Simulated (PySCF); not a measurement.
## Distorted geometries of Pm(CH3)3

Pm(CH3)3 (singlet in the valence; each metal's 4f electrons, 4 of them, lie in its core potential, out of spins and levels). PySCF 2.14.0, RKS PBE0, Pm lcecp-1-SVP with ECP50, C def2-SVP, H def2-SVP; non-relativistic Hamiltonian with scalar-relativistic core potentials where named; density fitting; no spin-orbit coupling. Relaxed geometry:

```xyz
13

Pm    0.0000    0.0000   -0.8767
C     2.2439    0.0022    0.0369
H     3.0373    0.2759   -0.6873
H     2.3239    0.7278    0.8697
H     2.5227   -0.9863    0.4513
C    -1.1238    1.9422    0.0369
H    -1.7576    2.4925   -0.6873
H    -1.7923    1.6486    0.8697
H    -0.4072    2.6779    0.4513
C    -1.1201   -1.9443    0.0369
H    -1.2797   -2.7684   -0.6873
H    -0.5316   -2.3765    0.8697
H    -2.1156   -1.6916    0.4513
```

Question: Order these distorted geometries by energy above the relaxed one, lowest first.
A.
```xyz
13

Pm    0.0252    0.0507   -0.7823
C     2.2455   -0.0869   -0.0333
H     3.0826    0.2782   -0.6928
H     2.3064    0.8534    0.8523
H     2.4568   -0.9616    0.4568
C    -1.1217    2.0177    0.0623
H    -1.7927    2.5458   -0.6986
H    -1.7732    1.5832    0.9054
H    -0.3948    2.5979    0.4876
C    -1.0678   -1.9803    0.0058
H    -1.2436   -2.8016   -0.7514
H    -0.5498   -2.3873    0.9387
H    -2.1727   -1.7094    0.3847
```
B.
```xyz
13

Pm   -0.0405    0.0377   -0.8486
C     2.3019    0.1170    0.0330
H     3.1119    0.2267   -0.6089
H     2.2831    0.6803    0.7848
H     2.4273   -1.0429    0.4892
C    -1.1108    1.8706    0.0376
H    -1.8670    2.5865   -0.5786
H    -1.7729    1.6512    0.8799
H    -0.3868    2.6011    0.4086
C    -1.1275   -1.8682    0.0049
H    -1.3213   -2.7791   -0.7654
H    -0.4729   -2.4016    0.9214
H    -2.0245   -1.6794    0.3773
```
C.
```xyz
13

Pm    0.1866    0.0702   -0.8713
C     2.1464    0.0820   -0.0794
H     2.8369    0.3037   -0.5056
H     2.2362    0.6289    0.9180
H     2.5576   -1.0947    0.4919
C    -1.2264    1.9035   -0.0257
H    -1.8068    2.3765   -0.6791
H    -1.8397    1.9193    0.7449
H    -0.3192    2.6379    0.4276
C    -0.9974   -1.9214    0.0564
H    -1.2732   -2.7083   -0.6232
H    -0.3554   -2.4094    0.8089
H    -2.1455   -1.7881    0.4718
```

Answer: A (1.00 eV), B (1.97 eV), C (4.79 eV).

Question: Which forces (eV/Å) act in the one that lies 1.00 eV up?

Answer: 
```
Pm  -0.69 -0.28 -0.57
C    0.28  6.01  0.54
H   -0.35 -0.65  0.27
H   -0.32 -2.53 -2.04
H    1.05 -2.78  1.54
C   -3.33 -2.67 -1.21
H    0.77 -0.30  1.02
H    0.53  0.67 -0.92
H    2.10  2.42  1.33
C   -1.92  0.09  1.05
H    0.33  0.36  0.64
H   -0.44  0.09 -0.99
H    2.00 -0.44 -0.66
```
Forces carry noise of the integration grid, about 0.01 to 0.03 eV/Å.

An lcecp potential fixes the number of 4f electrons, so in runs with it no electron can move into or out of that shell.

Run times: 4 timed runs behind this (inputs of 13 atoms) took 7.9 s to 3.3 min of wall time each, on 2 threads of Arm Neoverse V1. The hosts were shared with other jobs.
